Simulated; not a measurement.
Results at the PBE0-D4/def2-TZVP geometry: HOMO–LUMO gap (B3LYP/def2-TZVPP) 8.58 eV; HOMO energy (ωB97M-V/def2-TZVPP) -10.57 eV; LUMO energy (B3LYP/def2-TZVPP) 0.72 eV.

Each molecule was computed in one conformer, which needn't be the lowest.

**Question.** Which molecule gave them?
A. `CCC(O)O`
B. `[Br][Al]1[CH2][S]1`
C. `CC(O)CO`
D. `BC(=O)N=C`

**Answer.** A. The others give `CC(O)CO`: 7.87, -10.09, 0.45; `BC(=O)N=C`: 5.74, -10.42, -2.20; `[Br][Al]1[CH2][S]1`: 5.07, -9.24, -1.80.

B3LYP here is the variant with VWN-RPA as its local correlation; programs differ in this.

Wall-clock times of runs on species here: PBE0-D4/def2-TZVP vibrational analysis (3 runs), 1.9 to 2.5 min each. They ran on 2 to 4 threads of Arm Neoverse V1 or Arm Neoverse V2. Shared hosts; development build.
